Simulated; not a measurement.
Input:
A basis named .json is the Basis Set Exchange file of that set.

Input:
```yaml
crystal:
  periodic: [false, false, false]
  atoms:
    - {symbol: Hg, position_ang: [-0.00000000, -0.00000000, -1.35891405]}
    - {symbol: Hg, position_ang: [0.00000000, 0.00000000, 1.35891405]}
basis:
  gaussian:
    orbitals: def2-TZVPPD.json
    fitting: {mean_field: def2-universal-jkfit, correlation: def2-TZVPPD-RIFIT.json}
total_charge: 1
magnetization: {spin_polarized: true, initial_magnetization: 1}
correlation: {method: mp2, electrons: outside_noble_gas}
```

Q: Which total energy does the run end on?

A: -305.65906 Eh (RI-MP2/def2-TZVPPD). The basis has 124 functions.

This state (charge 1, doublet) is run at the relaxed geometry of the species with charge 2 and multiplicity 1.
